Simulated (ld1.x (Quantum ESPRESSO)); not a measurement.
## LDA (PZ) PAW dataset for Ce, scalar-relativistic all-electron reference.

```
Element                 : cerium
Generator               : ld1.x (Quantum ESPRESSO) 7.5
Type                    : PAW
Functional              : LDA (PZ)
Relativity              : scalar-relativistic
Frozen core             : [Kr] 4d10 5s2
Valence charge          : 10
Reference configuration : 4f1 5p6 5d1 6s1.75 6p0.25
Partial waves           : 6s (bound): rcut 2.90, rcutus 3.60 bohr; 6s channel at 0.2 Ry: rcut 2.90, rcutus 3.60 bohr; 5p (bound): rcut 2.30, rcutus 2.55 bohr; 6p (bound): rcut 2.30, rcutus 2.55 bohr; 5d (bound): rcut 2.60, rcutus 3.15 bohr; 5d channel at 0.05 Ry: rcut 2.60, rcutus 3.15 bohr; 4f (bound): rcut 1.80, rcutus 1.95 bohr; 4f channel at -0.15 Ry: rcut 1.80, rcutus 1.95 bohr
Local potential         : all-electron potential smoothed inside 2.40 bohr (lloc = -1)
Core correction         : Bessel-smoothed model core, default radius (core density twice the valence density)
Augmentation charge     : PSQ, radius 1.70 bohr
```

**Question.** Is a potential produced?

**Answer.** No. ld1.x (Quantum ESPRESSO) 7.5 stopped with "new_paw_hamiltonian: negative rho": the spherical valence density built from the smooth waves and the augmentation charge turned negative at some radius.

The run behind this lasted 0.25 s of wall time on one thread (processor not recorded).
